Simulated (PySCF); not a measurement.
C4H10AsBFN.
Geometry (PBE0-D3(BJ)/def2-SVP, Å), atoms numbered from 1 in this order:
```xyz
18
C4H10AsBFN angstrom
F     -1.7249   -1.4051    1.2776
C     -1.4341   -0.1112    0.8881
C     -1.9541    0.1022   -0.5214
C     -0.8798   -0.5812   -1.3540
N      0.3615   -0.2279   -0.6643
B      1.6061   -0.1330   -1.2762
As     3.3174    0.2326   -0.2357
C      0.0731    0.0452    0.7420
H     -1.8662    0.5675    1.6398
H     -1.9893    1.1812   -0.7420
H     -2.9610   -0.3173   -0.6508
H     -1.0329   -1.6744   -1.3379
H     -0.8477   -0.2562   -2.4019
H      1.6914   -0.3770   -2.4584
H      2.7719    1.3347    0.6665
H      3.8848    1.2077   -1.2561
H      0.5815   -0.6616    1.4178
H      0.3963    1.0627    1.0168
```

Computed with PySCF at PBE0/def2-SVPD, non-relativistic, on one gas-phase PBE0-D3(BJ)/def2-SVP geometry that isn't relaxed in the solvent. The solvent is an IEF-PCM continuum (cavity from Bondi-type radii × 1.2), and excitations are vertical TDDFT with non-equilibrium linear response and a frozen core. The model holds no explicit solvent molecules, cavitation or dispersion. Spin–orbit coupling is left out although an atom past zinc is present.

Gas-phase singlets (H = HOMO, L = LUMO):

```
state  E (eV)  λ (nm)      f  leading configurations
   S1   5.451     227  0.093                 H→L 92%
   S2   6.103     203  0.056               H→L+1 90%
   S3   6.248     198  0.051               H→L+2 89%
   S4   6.374     195  0.175               H-1→L 87%
   S5   6.776     183  0.053  H-1→L+1 57%, H→L+3 35%
```

Q: How does the list change in chloroform (ε = 4.711)?

A: 
```json
{"state": "S1", "E (eV)": "5.478", "λ (nm)": "226", "f": "0.156", "leading configurations": "H→L 92%", "change by rank (eV)": "+0.027"}
{"state": "S2", "E (eV)": "6.160", "λ (nm)": "201", "f": "0.082", "leading configurations": "H→L+1 83%, H→L+2 9%", "change by rank (eV)": "+0.057"}
{"state": "S3", "E (eV)": "6.239", "λ (nm)": "199", "f": "0.295", "leading configurations": "H-1→L 67%, H→L+2 15%", "change by rank (eV)": "-0.009"}
{"state": "S4", "E (eV)": "6.274", "λ (nm)": "198", "f": "0.017", "leading configurations": "H→L+2 70%, H-1→L 19%", "change by rank (eV)": "-0.100"}
{"state": "S5", "E (eV)": "6.802", "λ (nm)": "182", "f": "0.040", "leading configurations": "H-1→L+1 75%, H→L+3 18%", "change by rank (eV)": "+0.026"}
```

Q: What are the lowest 5 singlets in dimethylsulfoxide (ε = 46.83)?

A: 
```tsv
state	E (eV)	λ (nm)	f	leading configurations	change by rank (eV)
S1	5.502	225	0.169	H→L 92%	+0.051
S2	6.182	201	0.113	H→L+1 63%, H-1→L 20%	+0.079
S3	6.220	199	0.231	H-1→L 65%, H→L+1 24%	-0.028
S4	6.301	197	0.055	H→L+2 82%	-0.073
S5	6.808	182	0.035	H-1→L+1 78%, H→L+3 14%	+0.032
```

Q: The ground-state energy changes by -0.186 eV from gas to dimethylsulfoxide. By how much does the total energy of gas-phase S1 change?

A: E(S1) = E(S0) + excitation energy, so it changes by -0.186 + 0.051 = -0.135 eV: it is lowered less than the ground state, which is what a blue shift means. This is the vertical state, with the slow part of the continuum still set for S0.

Q: How do the frontier levels move from gas to dimethylsulfoxide?

A: 
```tsv
orbital	gas (eV)	solvent (eV)	change (eV)	Löwdin shares, gas	Löwdin shares, solvent
LUMO+2	0.65	0.71	+0.06	As7 44 %, H16 13 %, H15 12 %, B6 12 %	As7 50 %, H15 15 %, H16 11 %, B6 9 %
LUMO+1	0.26	0.45	+0.19	B6 23 %, As7 12 %, H18 8 %, C8 8 %	B6 32 %, As7 21 %, H16 8 %, C8 5 %
LUMO	-0.31	-0.25	+0.06	B6 36 %, As7 18 %, N5 18 %, H14 9 %	B6 37 %, As7 20 %, N5 18 %, H14 9 %
HOMO	-6.86	-6.88	-0.02	As7 56 %, B6 13 %, N5 11 %, H16 6 %	As7 48 %, N5 16 %, B6 12 %, H16 5 %
HOMO-1	-7.69	-7.52	+0.17	N5 38 %, B6 17 %, As7 9 %, C4 8 %	N5 32 %, B6 19 %, As7 16 %, C4 7 %
HOMO-2	-8.70	-8.66	+0.04	As7 35 %, B6 23 %, H15 12 %, H14 10 %	As7 36 %, B6 22 %, H15 12 %, H14 10 %
HOMO-3	-9.63	-9.40	+0.23	F1 19 %, As7 17 %, C2 14 %, C3 13 %	F1 25 %, C2 21 %, C3 20 %, C8 12 %
```

The HOMO–LUMO gap goes from 6.55 to 6.63 eV. Rows go by rank; for HOMO-3 and LUMO+1 the atom shares or the degeneracy differ between the runs, so the row needn't follow one orbital.

Run times: 3 timed runs behind this (TDDFT PBE0/def2-SVPD; inputs of 18 atoms) took 87 s to 1.9 min of wall time each, on one thread (processor not recorded).
